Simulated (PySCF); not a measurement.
**A series of derivatives of B1CCCC1**

Parent skeleton `[BH:1]1[CH2:2][CH2:3][CH2:4][CH2:5]1`; one hydrogen on atom 1 is replaced by X. Hydrogens on one atom are averaged.

Theoretical values (PySCF 2.14.0 with density-fitted response routines): PBE0-D3(BJ)/def2-SVP structure, σ from GIAO-PBE0/pcSseg-1. Rapidly exchanging positions averaged, relativity neglected, a single conformation, no solvent model.

Referencing at the same level of theory: ¹¹B (σref 100.73) against BF3·OEt2; TMS for ¹³C (σref 184.41) and ¹H (σref 31.27).

Parent (X = H): B1 92.4, C2/C5 34.9, C3/C4 29.2, H(C2)/H(C5) 1.30, H(C3)/H(C4) 1.65 ppm. Effects are Δδ = δ(X) − δ(H), positive for deshielding.

Known members:
| X | B1 | C2/C5 | C3/C4 | H(C2)/H(C5) | H(C3)/H(C4) |
| --- | --- | --- | --- | --- | --- |
| CH2OCH3 | -0.1 | -5.3 | +0.5 | -0.10 | -0.06 |

Four more derivatives gave (Δδ, ppm):
| compound | B1 | C2/C5 | C3/C4 | H(C2)/H(C5) | H(C3)/H(C4) |
| --- | --- | --- | --- | --- | --- |
| 1 | -41.0 | -14.7 | +1.4 | -0.54 | -0.14 |
| 2 | -29.3 | -14.1 | -0.7 | -0.37 | -0.02 |
| 3 | -20.3 | -7.4 | +1.1 | +0.15 | +0.04 |
| 4 | -32.9 | -11.0 | +0.4 | -0.15 | -0.09 |

Their substituents are 2-furyl, NHCOCH3, NMe2, OCHF2. Which is which?

Results:

1: X = NMe2 (CN(C)B1CCCC1); 2: X = OCHF2 (FC(F)OB1CCCC1); 3: X = 2-furyl (c1coc(B2CCCC2)c1); 4: X = NHCOCH3 (CC(=O)NB1CCCC1).

Cost: 6 timed runs behind this (PBE0/pcSseg-1 NMR shielding; inputs of 14 to 22 atoms) took 9.2 s to 2.1 min of wall time each (median 72 s), on one thread of various Arm Neoverse and Intel Xeon processors (where recorded). Some hosts were shared with other jobs, which can slow a run.
